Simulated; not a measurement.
Reactions of C2H4FGa, SMILES `C=[C](F)[GaH2]`.

Isolated molecules relaxed with PBE0-D4/def2-TZVP; ΔE leaves out vibrations. CCSD(T)/CBS is the MP2 limit (def2-TZVPP, def2-QZVPP) plus CCSD(T) − MP2 in def2-TZVPP, frozen cores. This one scheme is used for every species. Double bonds are as drawn, so ΔE can hold a change between cis and trans. def2 core potentials past Kr. For Br, Ga, Ge, Sb outer-core shells are correlated without core-valence functions, which leaves a few kJ/mol of doubt a bond. Scalar relativity is left out up to krypton. Each species was taken in one conformer, which may not be the lowest.

Order these by ΔE at CCSD(T)/CBS, lowest first. (An estimate is asked.)
A. `C=[C](F)[GaH2]` + HBr → `C=C(F)Br` + `[GaH3]`
B. `C=[C](F)[GaH2]` + H₂ → `C=CF` + `[GaH3]`
C. `C=[C](F)[GaH2]` + `B1CN1` → `[GaH2][N]1BC1` + `C=CF`
D. `C=[C](F)[GaH2]` + `[SiH3]C[O][SbH2]` → `[GaH2][O][SbH2]` + `C=C(F)C[SiH3]`
E. `C=[C](F)[GaH2]` + NH₃ → `[NH2][GaH2]` + `C=CF`
F. `C=[C](F)[GaH2]` + `[CH3][GeH2]/[N]=C\O` → `O/C=[N]/[GaH2]` + `C=[C](F)[GeH2][CH3]`
G. `C=[C](F)[GaH2]` + `C#C[SiH2]S[SiH3]` → `C#C[SiH2][GaH2]` + `C=C(F)S[SiH3]`
H. `C=[C](F)[GaH2]` + `CCOBO` → `CC[O][GaH2]` + `C=C(F)BO`

D (-173.5 kJ/mol), C (-72.3 kJ/mol), E (-57.1 kJ/mol), F (-27.2 kJ/mol), B (-15.1 kJ/mol), H (+46.1 kJ/mol), A (+65.4 kJ/mol), G (+94.9 kJ/mol).

Largest T1 diagnostic: 0.016, for `[GaH2][O][SbH2]`.

Wall times of runs on species here (2 to 12 atoms): PBE0-D4/def2-TZVPP single point (22 runs), 0.05 to 5.5 s each on 2 to 4 threads; CCSD(T)/def2-TZVPP single point (22 runs), 0.1 s to 6.8 min each on 2 to 4 threads, plus one NVIDIA H100 GPU for one of the runs. They ran on various AMD EPYC, Arm Neoverse and Intel Xeon processors (where recorded). Some hosts and some GPUs were shared, and the program was a development build.
